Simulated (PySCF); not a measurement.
C₃H₃F₄, charge +1, singlet, geometry from GFN2-xTB (a state made from the parent by changing its charge), with bond 1-2 at 1.8 times its length. Base run: CASSCF(2,2)/6-31G (PySCF).

The PySCF input:
```python
from pyscf import gto, scf, mcscf
import numpy

mol = gto.Mole()
mol.atom = '''
    F     2.11482668   -0.31805362   -1.97228036
    C     1.26758925   -0.09872801    0.13594725
    F     2.01233666    0.59146235    0.90026906
    C     0.01945333   -0.64003256    0.54087499
    C    -1.27191571    0.28044115    0.15200615
    F    -1.25992854    0.48022913   -1.15278847
    F    -2.33423964   -0.42324856    0.47709512
    H    -0.19507312   -1.57354213   -0.00464103
    H    -0.04408042   -0.76452085    1.62889075
    H    -1.25961463    1.23717330    0.69921126
'''
mol.basis = '6-31g'
mol.charge = 1
mol.verbose = 3
mol.build()

mf = scf.RHF(mol)
mf.kernel()
mc = mcscf.CASSCF(mf, 2, 2)
mc.fix_spin_(ss=0.0)
mc.kernel()
occ = numpy.linalg.eigvalsh(mc.fcisolver.make_rdm1(mc.ci, mc.ncas, mc.nelecas))[::-1]
ss = mc.fcisolver.spin_square(mc.ci, mc.ncas, mc.nelecas)[0]
print('natural occupations', occ.round(4), ' <S^2>', round(ss, 4))
```

The base run was repeated with changes; each row names its change, and settings that it needs were set with it.

```tsv
change	ΔE vs base (mEh)	natural occupations	<S^2> of the state	core-seconds (rough)
base	0.000	1.50 0.50	0.00	4
active space = 6 electrons, 8 orbitals	[?]	[?]	0.00	20
orbitals = fixed (CASCI)	[?]	1.64 0.36	0.00	2
active space = 8 electrons, 7 orbitals	-36.733	2.00 1.98 1.98 1.50 0.50 0.02 0.02	0.00	20
state_average = 2 states	41.091	-	-	6
orbitals = fixed (CASCI); correction = SC-NEVPT2	-706.3	1.64 0.36	0.00	2
fix_spin_ = off	0.000	1.50 0.50	0.00	5
active space = 6 electrons, 7 orbitals	-41.173	1.98 1.97 1.50 0.50 0.02 0.02 0.00	0.00	10
active space = 8 electrons, 6 orbitals	[?]	[?]	0.00	20
correction = SC-NEVPT2	-697.4	1.50 0.50	0.00	4
start = MP2 natural orbitals	0.000	1.50 0.50	0.00	3
```

Problem. Fill in the missing entries.

Solution. 
- active space = 6 electrons, 8 orbitals, ΔE vs base (mEh): -44.995
- active space = 6 electrons, 8 orbitals, natural occupations: 1.98 1.97 1.50 0.50 0.03 0.02 0.00 0.00
- orbitals = fixed (CASCI), ΔE vs base (mEh): 51.733
- active space = 8 electrons, 6 orbitals, ΔE vs base (mEh): -18.048
- active space = 8 electrons, 6 orbitals, natural occupations: 2.00 2.00 1.98 1.50 0.50 0.02

Active orbitals are taken around the Fermi level unless the row says otherwise; CASSCF can end in different local minima, and two programs can end on different orbitals. State-averaged rows give the lowest state.
